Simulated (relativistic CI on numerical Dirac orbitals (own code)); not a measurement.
Radial Dirac CI calculation of Rn IV.

Command:

```sh
python run_levels.py task.json out
```

Input:

```
atom Rn  Z=86  charge=3  electrons=83
nucleus A=222  rms_radius_fm=5.1223
hamiltonian dirac-coulomb  breit=on  qed=on  c_scale=1
orbitals kli  potential=per-configuration
slater_scale 1
correlation none
mixing on
grid step=0.0125 r_max=64.9
scf mixing=0.4 start=thomas-fermi max_iterations=150 tolerance=1e-05 node_fill=0.05
configurations
  [Xe] 4f14 5d10 6s2 6p3
  [Xe] 4f14 5d10 6s 6p4
end
```

Output:

```
SCF 1: [Xe] 4f14 5d10 6s2 6p3
 iter      energy (Ha)   residual   last orbital (Ha)
    1    -23599.071392   7.29e-01     -1.06346
    2    -23600.664641   2.54e-01     -1.24283
    3    -23600.995808   5.79e-02     -1.36922
    4    -23601.013667   1.44e-02     -1.39100
    5    -23601.015675   3.38e-03     -1.38596
    6    -23601.015250   3.11e-03     -1.38016
    7    -23601.015537   1.75e-04     -1.38210
    8    -23601.015562   8.44e-06     -1.38221
SCF 2: [Xe] 4f14 5d10 6s 6p4
 iter      energy (Ha)   residual   last orbital (Ha)
    1    -23598.400738   7.52e-01     -1.06346
    2    -23600.035612   2.59e-01     -1.24675
    3    -23600.371007   5.93e-02     -1.37177
    4    -23600.389512   1.45e-02     -1.39160
    5    -23600.391604   3.20e-03     -1.38495
    6    -23600.391280   2.90e-03     -1.37935
    7    -23600.391510   2.40e-04     -1.38119
    8    -23600.391540   1.14e-05     -1.38134
    9    -23600.391540   1.52e-06     -1.38136
orbital energies (Ha): 5s -8.6396  5p1/2 -6.8388  5p3/2 -5.6517  5d3/2 -3.0686  5d5/2 -2.9076  6s -2.0145  6p1/2 -1.5540  6p3/2 -1.3822
configuration averages (Ha): Dirac-Coulomb, Breit, QED
  6s2 6p3                     -23601.015562   29.376968   20.421902
  6s 6p4                      -23600.391540   29.377046   20.419297
levels: no., configuration, term, J, E (cm-1), weight
   1 6s2 6p3                4S*  3/2              0.0  0.48
   2 6s2 6p3                2D*  3/2          30392.6  0.54
   3 6s2 6p3                2D*  5/2          39090.0  1.00
   4 6s2 6p3                2P*  1/2          50704.8  1.00
   5 6s2 6p3                2P*  3/2          81993.2  0.61
   6 6s 6p4                 4P   5/2         130749.9  0.89
   7 6s 6p4                 4P   3/2         150361.0  0.77
   8 6s 6p4                 4P   1/2         150856.4  0.70
   9 6s 6p4                 2D   3/2         177038.3  0.67
  10 6s 6p4                 2D   5/2         188920.4  0.89
  11 6s 6p4                 2S   1/2         201304.3  0.41
  12 6s 6p4                 2P   3/2         211778.3  0.80
  13 6s 6p4                 2P   1/2         245624.4  0.63
lowest total energy -23551.395641 Ha
end: converged
```

Against the reference input this run has: SCF tolerance 1e-05, start potential thomas-fermi, nuclear radius 5.1223 fm. The reference run ends at -23550.031403 Ha with Breit and QED terms. With a changed speed of light or nuclear radius the levels are not those of the real ion, and the QED model is not rescaled.

With so few configurations and no correlation, terms lie too far apart (by 10 to 50 % or more near neutrality), their order can be wrong, and levels of other configurations are missing.
